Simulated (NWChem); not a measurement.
Species: CH6BF2N; SMILES of its parts CB(F)F.N

```xyz
11

B      0.1636    -0.1042     0.0000
F      0.8713     0.2067     1.1491
F      0.8713     0.2067    -1.1491
C     -0.5566    -1.5306     0.0000
H      0.2134    -2.3190     0.0000
H     -1.1819    -1.6997    -0.8928
H     -1.1819    -1.6997     0.8928
N     -1.0296     1.0919     0.0000
H     -1.6191     1.0280    -0.8300
H     -0.5664     2.0027     0.0000
H     -1.6191     1.0280     0.8300
```
Atoms are numbered in this order, from 1.

Computed with NWChem. Pople sets run with spherical d functions. Geometry: optimised at PBE0/def2-SVP. Ions are spin-unrestricted doublets at the neutral geometry; other ion states weren't tried.

```json
[
 {"level": "B3LYP/6-31G*", "vertical ionisation energy, ΔSCF (eV)": "10.21", "−ε(HOMO) (eV)": "7.50", "ΔSCF minus −ε(HOMO) (eV)": "2.71", "relative time": "2"},
 {"level": "PBE/6-31G*", "vertical ionisation energy, ΔSCF (eV)": "9.70", "−ε(HOMO) (eV)": "6.07", "ΔSCF minus −ε(HOMO) (eV)": "3.63", "relative time": "1"},
 {"level": "CAM-B3LYP/6-31G*", "vertical ionisation energy, ΔSCF (eV)": "10.41", "−ε(HOMO) (eV)": "9.21", "ΔSCF minus −ε(HOMO) (eV)": "1.20", "relative time": "4"},
 {"level": "LDA (Slater exchange, VWN5)/6-31G*", "vertical ionisation energy, ΔSCF (eV)": "9.85", "−ε(HOMO) (eV)": "6.17", "ΔSCF minus −ε(HOMO) (eV)": "3.68", "relative time": "1"},
 {"level": "LRC-wPBEh/6-31G*", "vertical ionisation energy, ΔSCF (eV)": "10.33", "−ε(HOMO) (eV)": "9.65", "ΔSCF minus −ε(HOMO) (eV)": "0.68", "relative time": "4"}
]
```

The last column is a rough cost ratio, cheapest run = 1.
